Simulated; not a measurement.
Species: the iron ion Fe3+. Configuration: [Ar] 3d5 (the NIST ground configuration).

Calculated with a radial shooting solver on a logarithmic mesh with Libxc functionals: scalar-relativistic Kohn-Sham, exchange-only LDA, spin-polarised, spherical densities, point nucleus; open shells are filled with parallel spins first.

Energy parts (hartree):
| part | energy |
|---|---|
| total | -1266.20293 |
| kinetic | 1282.31636 |
| electron-nucleus | -3002.72029 |
| Hartree | 504.64586 |
| exchange | -50.44486 |

Orbitals (lengths in bohr, moments of r in powers of bohr; <r^-3> diverges for s and p1/2; r(max) is where P^2 peaks; r(90%) holds 90 % of the orbital's charge):
| orbital | occ. | eigenvalue (hartree) | r(max) | <1/r> | r(90%) | <r^-3> |
|---|---|---|---|---|---|---|
| 1s up | 1 | -257.8958 | 0.03834 | 25.93 | 0.105 | - |
| 1s down | 1 | -257.8956 | 0.03834 | 25.93 | 0.105 | - |
| 2s up | 1 | -31.40338 | 0.2230 | 5.539 | 0.415 | - |
| 2s down | 1 | -31.29140 | 0.2227 | 5.552 | 0.414 | - |
| 2p up | 3 | -26.98244 | 0.1799 | 5.442 | 0.387 | 478.7 |
| 2p down | 3 | -26.89635 | 0.1797 | 5.454 | 0.386 | 480.9 |
| 3s up | 1 | -4.82247 | 0.6994 | 1.762 | 1.20 | - |
| 3s down | 1 | -4.57930 | 0.7005 | 1.752 | 1.21 | - |
| 3p up | 3 | -3.57917 | 0.7095 | 1.630 | 1.30 | 62.04 |
| 3p down | 3 | -3.34038 | 0.7114 | 1.617 | 1.31 | 60.86 |
| 3d up | 5 | -1.61780 | 0.6892 | 1.319 | 1.65 | 5.758 |
| 3d down | 0 | -1.38851 | 0.6985 | 1.288 | 1.73 | 5.516 |
| 4s up | 0 | -1.15073 | 1.995 | 0.5963 | 3.24 | - |
| 4s down | 0 | -1.03210 | 2.056 | 0.5680 | 3.40 | - |
| 4p up | 0 | -0.88110 | 2.262 | 0.5186 | 3.73 | 7.575 |
| 4p down | 0 | -0.78325 | 2.373 | 0.4838 | 4.00 | 6.395 |

The highest occupied level is 3d up at -44.023 eV. The density falls to 0.001 e/bohr^3 at r = 2.73 bohr.

The calculation behind this took 0.15 s of wall time on one thread (processor not recorded).
